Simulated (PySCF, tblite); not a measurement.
Isomers of C6H7FSi, one GFN2-xTB conformer each. Single-point energies are computed at PBE0/pcSseg-1 (PySCF, gas phase, no added dispersion term), electronic only.

Task: Rank them by PBE0/pcSseg-1 energy, lowest first (kJ/mol).
A. `C#CC1=C[C@@H](F)[SiH2]C1`
B. `[CH2:1]=[CH:2][Si@@H:3]1[CH:4]=[CH:5][C:6]([F:7])=[CH:8]1` with C1–C2–Si3–C4 93°
C. `[F:1][CH2:2][SiH2:3][C:4]#[C:5][C:6]1=[CH:7][CH2:8]1` with F1–C2–Si3–C4 178°
D. `[CH2:1]=[CH:2][C:3]1=[CH:4][Si@H:5]([F:6])[CH:7]=[CH:8]1` with C1–C2–C3–C4 179°
E. `[CH:1]#[C:2]/[CH:3]=[C:4]([F:5])\[CH:6]=[CH:7]/[SiH3:8]` with C3–C4–C6–C7 180°
F. `[CH:1]#[C:2]/[CH:3]=[C:4]([F:5])/[CH:6]=[CH:7]/[SiH3:8]` with C3–C4–C6–C7 180°

Result: D (0.0), B (165.6), A (263.3), F (321.3), E (327.8), C (431.4).

As drawn, the lowest has an Si–F bond, which the highest lacks; the highest has a three-membered ring and a C≡C bond, which the lowest lacks. Neighbours about 10 kJ/mol apart or less (C#C/C=C(F)/C=C/[SiH3] and C#C/C=C(F)\C=C/[SiH3]) can change places with a better method, another conformer or zero-point energy. C#C/C=C(F)/C=C/[SiH3] and C#C/C=C(F)\C=C/[SiH3] are stereoisomers, 6.5 kJ/mol apart in the conformers taken. GFN2-xTB itself gives, in the same order: 0.0, 199.3, 177.7, 240.4, 234.7, 349.3. Both levels put the same isomer lowest; measured from each level's own lowest isomer, the values differ by up to 93.1 kJ/mol (C#C/C=C(F)\C=C/[SiH3]: 234.7 against 327.8).

Task: Which frontier levels, dipoles and rotational constants go with these structures?

Result: 
| SMILES | HOMO (eV, PBE0/pcSseg-1) | LUMO (eV) | dipole (D) | A, B, C (MHz) |
| --- | --- | --- | --- | --- |
| C=CC1=C[Si@H](F)C=C1 | -6.71 | -2.20 | 2.12 | 4699, 985.8, 873.5 |
| C=C[Si@@H]1C=CC(F)=C1 | -6.82 | -1.62 | 1.87 | 3183, 1143, 989.4 |
| C#CC1=C[C@@H](F)[SiH2]C1 | -7.13 | -1.05 | 2.02 | 3224, 1136, 881.1 |
| C#C/C=C(F)/C=C/[SiH3] | -6.75 | -1.98 | 1.22 | 8191, 587.1, 551.3 |
| C#C/C=C(F)\C=C/[SiH3] | -6.80 | -2.04 | 1.35 | 4803, 820.6, 706.7 |
| FC[SiH2]C#CC1=CC1 | -7.09 | -1.69 | 2.43 | 6449, 503.3, 488.7 |

Task: What happens when harmonic zero-point energies from GFN2-xTB frequencies are added?

Result: 
| SMILES | ZPE (kJ/mol) | electronic (kJ/mol) | with ZPE (kJ/mol) |
| --- | --- | --- | --- |
| C=CC1=C[Si@H](F)C=C1 | 280.3 | 0.0 | 0.0 |
| C=C[Si@@H]1C=CC(F)=C1 | 277.1 | 165.6 | 162.4 |
| C#CC1=C[C@@H](F)[SiH2]C1 | 270.1 | 263.3 | 253.0 |
| C#C/C=C(F)/C=C/[SiH3] | 257.4 | 321.3 | 298.4 |
| C#C/C=C(F)\C=C/[SiH3] | 258.9 | 327.8 | 306.4 |
| FC[SiH2]C#CC1=CC1 | 264.8 | 431.4 | 415.9 |

The zero-point energies span 22.9 kJ/mol. The order is unchanged.

Wall time of the runs with 15 atoms in the input: PBE0/pcSseg-1 NMR shielding in PySCF (6 runs), 31 to 54 s each. They ran on one thread of Arm Neoverse N1 or Arm Neoverse V1. Each time covers all that its run computed. The hosts were shared with other jobs, which can slow a run.
